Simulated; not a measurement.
# Reading a saddle point

A first-order saddle point of C2H8OSi, singlet, PBE0-D4/def2-TZVP, with one imaginary mode of 1421i cm⁻¹:

```
atom    x (Å)    y (Å)    z (Å)
 Si1  -0.7015   0.1926   0.2683
  O2  -0.9428  -1.6655  -0.1872
  H3  -1.8019  -1.0319   0.4324
  C4   0.8971   0.1458   1.2631
  C5  -0.2407   0.9229  -1.3980
  H6  -0.4948  -2.2501   0.4390
  H7   1.2232   1.1648   1.4941
  H8   1.6961  -0.3330   0.6848
  H9   0.7815  -0.3801   2.2134
 H10   0.0310   1.9770  -1.2853
 H11   0.6208   0.3928  -1.8176
 H12  -1.0678   0.8646  -2.1070
```

Computed with an electronic-structure code (basis: def2-TZVPP and def2-QZVPP); correlated methods freeze the cores. Extrapolation: Hartree–Fock as exp(−7.88 √X), correlation as X^−2.97.

**Question.** Which contacts change along the imaginary mode, and what lies on either side? (Judge from chemistry; the calculation decides.)

**Answer.** By the calculation: The step is C₂H₈OSi (C[SiH](C)O) → C₂H₆Si (C[Si]C) + H₂O (still joined by a long Si–O bond), with the molecules in contact on both sides. Shortening one way: O2–H3; lengthening the same way: Si1–O2, Si1–H3.
```csv
pair,one side (Å),saddle (Å),other side (Å)
O2–H3,2.58,1.23,0.96
Si1–O2,1.66,1.93,2.09
Si1–H3,1.50,1.65,2.54
```

**Question.** Which side is lower, and how far does the saddle lie above each? (Judge from chemistry; the value comes from the calculation.)

**Answer.** The calculation gives: The side with Si1–O2, Si1–H3 short is lower by 66.93 kcal/mol; the saddle lies 84.63 kcal/mol above it and 17.70 kcal/mol above the other (CCSD(T) at an estimated basis limit (MP2 extrapolated from triple and quadruple zeta, plus CCSD(T) − MP2 in triple zeta); electronic energies).

T1 diagnostic: at most 0.014. The restricted Hartree–Fock reference is unstable towards an unrestricted one at one or more of these structures.

Losses and insertions of silylenes and their heavier kin drive the gas-phase chemistry of silicon and germanium vapour deposition.

For scale, one of the runs: CCSD(T)/def2-TZVPP, 247 basis functions, launched by `dft run in.yaml --threads 4 --pin off --events-out ev --progress --plain --max-ram 9574MiB`. Hardware: 4 CPU threads of an Arm Neoverse V1, shared host. Wall time 120 s; peak host memory 5.1 GiB.
